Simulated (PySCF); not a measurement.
**Telling isomers of C$_{6}$H$_{8}$F$_{2}$ apart by NMR**

- shieldings: GIAO PBE0/pcSseg-1
- coordinates at the GFN2-xTB level
- program: PySCF
- one computed conformer, gas phase, non-relativistic Hamiltonian, fast rotation and ring inversion assumed for equivalent nuclei

References, each an isolated molecule treated in the same way: ¹H (σref 31.72) and ¹³C (σref 186.93) vs TMS. Splittings of carbon signals by F and P are missing where no couplings were computed. Where no couplings were computed, multiplicities follow the n + 1 count of equivalent neighbours, and m marks all less simple cases (inequivalent or close neighbours, rings, F or P nearby). Shifts are as computed. Against solution values, carbons near 30 ppm lie about +3 ppm off and those near 130 ppm about +5 ppm. Of 1309 compounds with measured shifts, 239 miss one by over three times the rms of a fit or turn the order of signals round; such compounds aren't used in these exercises.

(1) Tabulate the signals of `CC(C)=C/C(F)=C/F`, `C[C@@]12C[C@@H]1[C@@H]2C(F)F`, `F[C@]12CC[C@](F)(C1)C2` and their relative energies.

(2) What is the quickest way to tell CC(C)=C/C(F)=C/F from F[C@]12CC[C@](F)(C1)C2?

(3) What is the quickest way to tell C[C@@]12C[C@@H]1[C@@H]2C(F)F from F[C@]12CC[C@](F)(C1)C2?

(4) What is the quickest way to tell CC(C)=C/C(F)=C/F from C[C@@]12C[C@@H]1[C@@H]2C(F)F?

Results:

(1) 
| SMILES | carbon types | δC | δH | E rel. (kcal/mol) |
| --- | --- | --- | --- | --- |
| CC(C)=C/C(F)=C/F | 2×C 2×CH 2×CH3 | 159.7, 147.3, 146.6, 117.5, 31.5, 21.9 | 6.69 (m, 1H), 5.46 (m, 1H), 2.15 (s, 3H), 1.97 (s, 3H) | 14.8 |
| C[C@@]12C[C@@H]1[C@@H]2C(F)F | 1×C 3×CH 1×CH2 1×CH3 | 119.2, 51.1, 30.8, 16.9, 15.3, 10.0 | 5.77 (m, 1H), 2.01 (m, 1H), 1.79 (s, 3H), 1.77 (m, 1H), 1.27 (m, 1H), 1.12 (m, 1H) | 24.8 |
| F[C@]12CC[C@](F)(C1)C2 | 2×C 4×CH2 | 90.4, 49.7, 35.6 | 2.12 (m, 2H), 1.97 (m, 4H), 1.84 (m, 2H) | 0.0 |

Energies are electronic energies at PBE0/pcSseg-1 on these geometries, without zero-point or thermal terms, each for the one conformer computed, which needn't be the lowest.

(2) Count the carbon signals: 6 against 3. The first has a fully substituted alkene carbon (C) at 159.7 ppm, the second an sp3 CH2 in a ring at 49.7 ppm. Their most deshielded carbons lie at 159.7 and 90.4 ppm. In the proton spectra the most deshielded non-exchanging signals are 6.69 (m, 1H) and 2.12 (m, 2H).

(3) Count the carbon signals: 6 against 3. The first has an sp3 CH bonded to 2 F at 119.2 ppm, the second a fully substituted sp3 carbon bonded to F (C) at 90.4 ppm. In the proton spectra the most deshielded non-exchanging signals are 5.77 (m, 1H) and 2.12 (m, 2H).

(4) Both give the same number of carbon signals, but DEPT or the intensities differ. The first has a fully substituted alkene carbon (C) at 159.7 ppm, the second a three-membered-ring carbon (CH) at 51.1 ppm. Their most deshielded carbons lie at 159.7 and 119.2 ppm. In the proton spectra the most deshielded non-exchanging signals are 6.69 (m, 1H) and 5.77 (m, 1H).

Timing: 3 timed runs behind this (PBE0/pcSseg-1 NMR shielding; inputs of 16 atoms) needed 24 to 54 s of wall time each, on one thread of various Arm Neoverse and Intel Xeon processors. The hosts were shared, so the times are rough.
